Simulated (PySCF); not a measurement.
Relaxation of singlet AtSe₃⁺

Level of theory: PBE0/[At def2-SVP with ECP60, Se def2-SVP], scalar-relativistic core potentials, density fitting, no spin–orbit coupling, PySCF. A (50,194) grid was used.

A hand-made trigonal planar start, of D3h symmetry, held to at least that symmetry:

```xyz
4
charge 1 multiplicity 1, angstrom
At    0.0000    0.0000    0.0000
Se    2.4010    0.0000    0.0000
Se   -1.2005    2.0793    0.0000
Se   -1.2005   -2.0793    0.0000
```

(1) What does it relax to?

(2) How much energy is released, and in how many steps?

Results:

(1) It ends at D3h with At–Se 2.492 Å (×3); Se–At–Se 120.0° (×3). A frequency run shows a minimum. Other isomers or separated fragments may lie lower.

(2) 18.5 kJ/mol in 4 steps.

No spin–orbit coupling is included, which matters more the heavier the element.

The relaxation took about 80 core-seconds on a shared host.
